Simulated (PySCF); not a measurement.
# Where the electron goes

C5H5F2NOS.
Numbering: `[CH3:1][C:2]([F:3])([F:4])[O:5][C@@:6]1([C:7]#[N:8])[CH2:9][S:10]1` (hydrogens: H11, H12, H13 on C1; H14, H15 on C9)

Method: TDDFT CAM-B3LYP/def2-SVPD, vertical, gas phase, core orbitals frozen in the response (PySCF). The structure is a single PBE0-D3(BJ)/def2-SVP conformer in the gas phase; no vibrational or solvent corrections. Torsions of this conformer, `[CH3:1][C:2]([F:3])([F:4])[O:5][C@@:6]1([C:7]#[N:8])[CH2:9][S:10]1`: C1–C2–O5–C6 164°, C2–O5–C6–C7 -88°.

Kohn–Sham orbitals with the atoms that hold most of them (Löwdin shares over 4%, at most four atoms; ? is withheld):

```tsv
orbital	ε (eV)	atoms
LUMO+2	1.09	N8 26%, C7 22%, S10 11%, C6 10%
LUMO+1	0.92	S10 56%, C9 11%, N8 6%, H14 5%
LUMO	-0.17	S10 50%, C6 16%, C9 11%, N8 8%
HOMO	-9.01	?
HOMO-1	-10.57	?
HOMO-2	-11.23	S10 26%, O5 25%, C9 21%, C6 8%
HOMO-3	-11.53	N8 41%, C7 33%, O5 16%
```

Question: Which atoms hold the HOMO-1, and with what shares?

Answer: N8 (bonded to C) 25%; S10 (bonded to 2 C) 22%; C7 (bonded to C and N) 16%; C6 (bonded to 2 C, O and S) 15%. By element: carbon 32% or more, nitrogen 25%, sulfur 22%.

Question: Which atoms hold the HOMO, and with what shares?

Answer: S10 (bonded to 2 C) 73%; C9 (bonded to C, S and 2 H) 10%; C6 (bonded to 2 C, O and S) 6%. By element: sulfur 73%, carbon 16% or more.

Question: The HOMO–LUMO gap is 8.84 eV. Where does the response calculation put the lowest singlet, and from which orbitals?

Answer: S1 is at 4.65 eV (f = 0.0011), 4.19 eV below the gap, made of HOMO→LUMO (95%). Without the coupling terms of the response equations the lowest excitation would equal the gap.

Question: One configuration dominates each of S1 and S2. Which, and how do the shares of the two leading atoms of either orbital change from the occupied to the empty one?

Answer: 
- S1 (4.65 eV, f 0.0011), HOMO→LUMO (95%): S10 73% → 50%, C9 10% → 11%, C6 6% → 16%
- S2 (6.44 eV, f 0.014), HOMO→LUMO+1 (80%): S10 73% → 56%, C9 10% → 11%

Run time: the TDDFT CAM-B3LYP/def2-SVPD run behind this (15 atoms in its input) took 1.8 min of wall time on one thread (processor not recorded).
